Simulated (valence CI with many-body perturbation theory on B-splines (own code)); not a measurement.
Lv⁴⁵⁺: what each term of the Hamiltonian does

Computed by valence CI with perturbative core correlation (CI+MBPT): three valence electrons over a frozen Dirac-Fock core [Xe] 4f14, radial functions for each j: 9 s, 9 p, 10 d, 8 f, 5 g, 3 h, 1 i, with the one-electron correlation potential Σ1, the two-electron term Σ2, the three-electron term Σ3, Breit, model QED; selected CI, second order for the rest (own B-spline code, finite nucleus).

No measured spectrum was set against this ion. As an estimate, large intervals hold to a few tenths of a per cent, small ones and those within an open d or f shell to about a per cent. The list stops below the first excitations out of the core. Only levels of the ground parity were solved; by the run's estimate the other parity begins above the list, which can be wrong where configurations are misplaced. The start configuration was taken from a lighter ion of the sequence.

Each rung adds one term. CI alone is the Dirac-Coulomb CI over the frozen core; QED comes last and gives the full result, which names the levels. Energies are above (5d3/2^3) J=3/2 on the same rung, in eV.

Levels are named by their leading jj configuration (3d3/2^4 stands for four electrons in 3d with j = 3/2), which in mixed levels can hold well under half, so a name can repeat and another be missing. Letters in brackets count levels of one name in rising energy.

| Level | CI alone | Σ1 | Σ2 | Σ3 | Breit | QED | Full |
| --- | --- | --- | --- | --- | --- | --- | --- |
| (5d3/2^2 5d5/2) J=5/2 [a] | 47.64 | +0.323 | +0.118 | +0.006 | -0.653 | +0.100 | 47.54 |
| (5d3/2^2 5d5/2) J=3/2 | 49.41 | +0.322 | +0.068 | +0.027 | -0.635 | +0.100 | 49.29 |
| (5d3/2^2 5d5/2) J=9/2 | 51.68 | +0.326 | -0.141 | +0.005 | -0.728 | +0.100 | 51.24 |
| (5d3/2^2 5d5/2) J=1/2 | 51.41 | +0.323 | +0.044 | +0.021 | -0.645 | +0.100 | 51.25 |
| (5d3/2^2 5d5/2) J=7/2 | 51.72 | +0.326 | -0.063 | -0.017 | -0.703 | +0.100 | 51.37 |
| (5d3/2^2 5d5/2) J=5/2 [b] | 59.95 | +0.327 | -0.161 | -0.042 | -0.644 | +0.101 | 59.53 |
| (5d3/2 5d5/2^2) J=7/2 [a] | 98.32 | +0.646 | +0.245 | +0.005 | -1.310 | +0.200 | 98.11 |
| (5d3/2 5d5/2^2) J=9/2 | 100.47 | +0.648 | +0.111 | +0.009 | -1.356 | +0.200 | 100.08 |
| (5d3/2 5d5/2^2) J=3/2 [a] | 101.46 | +0.646 | +0.312 | -0.009 | -1.271 | +0.200 | 101.34 |
| (5d3/2 5d5/2^2) J=1/2 | 102.54 | +0.646 | +0.274 | +0.004 | -1.282 | +0.200 | 102.38 |
| (5d3/2 5d5/2^2) J=5/2 [a] | 102.80 | +0.645 | +0.105 | -0.034 | -1.283 | +0.199 | 102.43 |
| (5d3/2 5d5/2^2) J=11/2 | 104.00 | +0.650 | -0.104 | -0.007 | -1.398 | +0.200 | 103.34 |
| (5d3/2 5d5/2^2) J=7/2 [b] | 106.55 | +0.648 | -0.027 | -0.037 | -1.331 | +0.200 | 106.00 |
| (5d3/2 5d5/2^2) J=5/2 [b] | 106.57 | +0.650 | +0.055 | -0.045 | -1.307 | +0.200 | 106.13 |
| (5d3/2 5d5/2^2) J=3/2 [b] | 113.28 | +0.648 | +0.221 | -0.076 | -1.261 | +0.200 | 113.01 |

The middle columns are the shifts that each term adds.

Task: How does the ionisation energy move along the ladder, and which term matters most?

Result: CI alone 1792.9, + Σ1 1795.7, + Σ2 1797.1, + Σ3 1797.1, + Breit 1795.4, + QED 1795.6 eV. The largest step is Σ1, 2.8 eV.

Timing: the run behind this took 78 s on one thread of Arm Neoverse V1. The host was shared with other jobs, which can slow a run.
